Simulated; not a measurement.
Mc I, configuration [Rn] 5f14 6d8 7s1.5 7p5.5 (fractional occupations, a model configuration).

Calculated with a radial shooting solver on a logarithmic mesh with Libxc functionals: Dirac Kohn-Sham, PBEsol, spin-unpolarised, spherical densities, point nucleus; open shells fill j = l - 1/2 first.

Energy parts (eV):
| part | energy |
|---|---|
| total | -1393488.68 |
| kinetic | 2130592.07 |
| electron-nucleus | -3992740.00 |
| Hartree | 488675.46 |
| exchange-correlation | -20016.21 |

Orbitals (lengths in bohr, moments of r in powers of bohr; <r^-3> diverges for s and p1/2):
| orbital | occ. | eigenvalue (eV) | <r^4> | <r^2> | <r^-3> | small-component weight |
|---|---|---|---|---|---|---|
| 1s1/2 | 2 | -208143.9 | 5.052e-08 | 0.0001249 | - | 2.25e-01 |
| 2s1/2 | 2 | -42913.19 | 5.938e-06 | 0.001770 | - | 5.60e-02 |
| 2p1/2 | 2 | -41553.37 | 3.093e-06 | 0.001134 | - | 5.61e-02 |
| 2p3/2 | 4 | -28800.85 | 0.00001040 | 0.002289 | 82160 | 4.11e-02 |
| 3s1/2 | 2 | -11568.64 | 0.0002176 | 0.01185 | - | 1.96e-02 |
| 3p1/2 | 2 | -10978.01 | 0.0001765 | 0.01037 | - | 1.96e-02 |
| 3p3/2 | 4 | -7875.748 | 0.0004221 | 0.01639 | 22630 | 1.51e-02 |
| 3d3/2 | 4 | -7078.465 | 0.0002521 | 0.01195 | 4109 | 1.50e-02 |
| 3d5/2 | 6 | -6573.205 | 0.0003117 | 0.01345 | 2665 | 1.41e-02 |
| 4s1/2 | 2 | -3358.794 | 0.004091 | 0.05342 | - | 7.69e-03 |
| 4p1/2 | 2 | -3082.303 | 0.003961 | 0.05195 | - | 7.56e-03 |
| 4p3/2 | 4 | -2190.216 | 0.008339 | 0.07601 | 6720 | 5.84e-03 |
| 4d3/2 | 4 | -1800.102 | 0.007811 | 0.07176 | 1200 | 5.61e-03 |
| 4d5/2 | 6 | -1662.135 | 0.009273 | 0.07842 | 748.5 | 5.27e-03 |
| 4f5/2 | 6 | -1151.110 | 0.007416 | 0.06649 | 205.5 | 4.92e-03 |
| 4f7/2 | 8 | -1110.155 | 0.008029 | 0.06938 | 185.0 | 4.78e-03 |
| 5s1/2 | 2 | -905.9466 | 0.05810 | 0.2047 | - | 2.96e-03 |
| 5p1/2 | 2 | -783.7528 | 0.06353 | 0.2125 | - | 2.83e-03 |
| 5p3/2 | 4 | -522.8981 | 0.1318 | 0.3065 | 1959 | 2.13e-03 |
| 5d3/2 | 4 | -356.7153 | 0.1696 | 0.3415 | 319.2 | 1.88e-03 |
| 5d5/2 | 6 | -320.9591 | 0.2027 | 0.3732 | 194.7 | 1.75e-03 |
| 5f5/2 | 6 | -123.1300 | 0.3860 | 0.4884 | 41.16 | 1.32e-03 |
| 5f7/2 | 8 | -115.1882 | 0.4242 | 0.5114 | 36.43 | 1.27e-03 |
| 6s1/2 | 2 | -186.0341 | 0.9299 | 0.8187 | - | 9.28e-04 |
| 6p1/2 | 2 | -140.9149 | 1.209 | 0.9254 | - | 8.24e-04 |
| 6p3/2 | 4 | -82.0364 | 2.865 | 1.417 | 418.1 | 5.53e-04 |
| 6d3/2 | 4 | -31.0775 | 7.175 | 2.150 | 49.15 | 3.67e-04 |
| 6d5/2 | 4 | -25.7390 | 9.339 | 2.439 | 28.53 | 3.25e-04 |
| 7s1/2 | 1.5 | -22.9074 | 27.03 | 4.294 | - | 1.89e-04 |
| 7p1/2 | 2 | -11.9031 | 56.50 | 6.030 | - | 1.33e-04 |
| 7p3/2 | 3.5 | -4.9615 | 219.1 | 11.56 | 41.56 | 6.62e-05 |

The highest occupied level is 7p3/2 at -4.962 eV. The density falls to 0.001 e/bohr^3 at r = 4.98 bohr.

The run behind this took 0.2 s of wall time on one thread (processor not recorded).
